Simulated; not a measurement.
The zinc ion Zn3+, 27 electrons, occupied as [Ar] 3d9. All-electron calculation, Dirac Kohn-Sham, PBE, spin-unpolarised, spherical densities, point nucleus; open shells are shared between the two j in proportion to 2j + 1. Program: a radial shooting solver on a logarithmic mesh with Libxc functionals.

X-ray form factor f0, the Fourier transform of the density (f0(0) = 27):

sin(theta)/lambda (1/angstrom),f0 (electrons)
0.05,26.767
0.1,26.093
0.15,25.043
0.2,23.710
0.25,22.194
0.3,20.590
0.4,17.414
0.5,14.590
0.6,12.279
0.8,9.150
1,7.442
1.25,6.275
1.5,5.470
2,4.061

Run time: the calculation behind this took 0.13 s on one thread (processor not recorded).
